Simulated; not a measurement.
A nudged elastic band was laid between two geometries of C$_{2}$H$_{7}$FGeOSi (13 atoms, charge 0, multiplicity 1).

Theory: RKS PBE0-D4/def2-SVP.

- movable images: 9
- climbing image: yes
- spring: 5.0 eV/Å²
- optimiser: quadratic models (default)
- start path: IDPP
- force threshold: 0.05 eV/Å
- iteration limit: 26
- end points: relaxed

Image 0:

```xyz
13
Properties=species:S:1:pos:R:3
O -2.324 -1.292 0.266
Si -0.826 -1.005 0.934
C 0.093 0.397 0.091
Ge 1.712 0.077 -0.930
C -0.350 1.653 0.181
F -1.449 1.979 0.858
H -2.351 -1.448 -0.682
H 0.060 -2.208 0.818
H -1.081 -0.701 2.366
H 2.803 -0.527 -0.028
H 1.419 -0.916 -2.072
H 2.207 1.412 -1.521
H 0.109 2.544 -0.266
```

Image 10:

```xyz
13
Properties=species:S:1:pos:R:3
O -1.620 -1.660 1.330
Si -0.350 -0.588 1.447
C -0.071 0.392 -0.129
Ge 1.523 0.144 -1.208
C -0.969 1.290 -0.539
F -2.095 1.536 0.129
H -1.585 -2.292 0.606
H 0.938 -1.303 1.722
H -0.688 0.304 2.586
H 1.616 -1.323 -1.670
H 1.447 1.067 -2.439
H 2.780 0.479 -0.385
H -0.906 1.920 -1.436
```

Q: What changes between the two ends?

A: No bond is made or broken. The dihedral Si2–C3–Ge4–H12 goes from 179 to -60°. The two ends are copies of one structure, up to a mirror image or an exchange of like atoms.

Q: What energy profile does the band end with?

A: It converged. The highest image is number 5 of 0 to 10, 1.5 kcal/mol above the ends, which have the same energy within 2 meV. A vibrational analysis at the climbing image gives one clearly imaginary mode, 115i cm⁻¹: a first-order saddle point.

```json
{"image": "0", "path coordinate (Å)": "0.00", "energy (kcal/mol)": "0.0", "dihedral Si2–C3–Ge4–H12 (°)": "179"}
{"image": "1", "path coordinate (Å)": "0.48", "energy (kcal/mol)": "0.2", "dihedral Si2–C3–Ge4–H12 (°)": "-170"}
{"image": "2", "path coordinate (Å)": "0.97", "energy (kcal/mol)": "0.5", "dihedral Si2–C3–Ge4–H12 (°)": "-158"}
{"image": "3", "path coordinate (Å)": "1.45", "energy (kcal/mol)": "1.0", "dihedral Si2–C3–Ge4–H12 (°)": "-145"}
{"image": "4", "path coordinate (Å)": "1.93", "energy (kcal/mol)": "1.4", "dihedral Si2–C3–Ge4–H12 (°)": "-133"}
{"image": "5", "path coordinate (Å)": "2.41", "energy (kcal/mol)": "1.5", "dihedral Si2–C3–Ge4–H12 (°)": "-121"}
{"image": "6", "path coordinate (Å)": "2.89", "energy (kcal/mol)": "1.4", "dihedral Si2–C3–Ge4–H12 (°)": "-109"}
{"image": "7", "path coordinate (Å)": "3.37", "energy (kcal/mol)": "1.0", "dihedral Si2–C3–Ge4–H12 (°)": "-96"}
{"image": "8", "path coordinate (Å)": "3.86", "energy (kcal/mol)": "0.5", "dihedral Si2–C3–Ge4–H12 (°)": "-84"}
{"image": "9", "path coordinate (Å)": "4.34", "energy (kcal/mol)": "0.1", "dihedral Si2–C3–Ge4–H12 (°)": "-72"}
{"image": "10", "path coordinate (Å)": "4.82", "energy (kcal/mol)": "0.0", "dihedral Si2–C3–Ge4–H12 (°)": "-60"}
```

Q: What is the geometry of the highest image?

A: 
```xyz
13
Properties=species:S:1:pos:R:3:forces:R:3
O -1.874 -1.645 0.985 0.00 0.00 0.00
Si -0.509 -0.754 1.333 0.00 0.01 0.00
C -0.013 0.393 -0.069 0.00 0.02 -0.02
Ge 1.623 0.171 -1.104 0.01 0.00 0.00
C -0.800 1.424 -0.386 0.00 -0.02 0.01
F -1.943 1.677 0.248 0.00 0.01 0.00
H -1.854 -2.167 0.178 0.00 0.00 0.00
H 0.666 -1.643 1.594 0.00 0.00 0.00
H -0.845 0.017 2.558 0.00 0.00 0.00
H 2.395 -1.046 -0.571 -0.01 0.00 0.01
H 1.290 -0.058 -2.592 0.00 0.00 0.00
H 2.510 1.425 -0.989 0.00 0.00 0.00
H -0.625 2.171 -1.172 -0.01 0.01 0.01
```

Q: What are the harmonic wavenumbers there?

A: 115i, 26, 125, 145, 169, 201, 248, 339, 411, 554, 571, 614, 672, 738, 829, 846, 888, 889, 901, 918, 937, 956, 967, 1187, 1362, 1695, 2147, 2153, 2176, 2215, 2272, 3176, 3936 cm⁻¹.

The band took 5 iterations and roughly 7 core-minutes.

The run took 3.7 min on 2 threads of Intel(R) Xeon(R) Platinum 8488C (Sapphire Rapids) (shared host), peak memory 0.47 GiB.
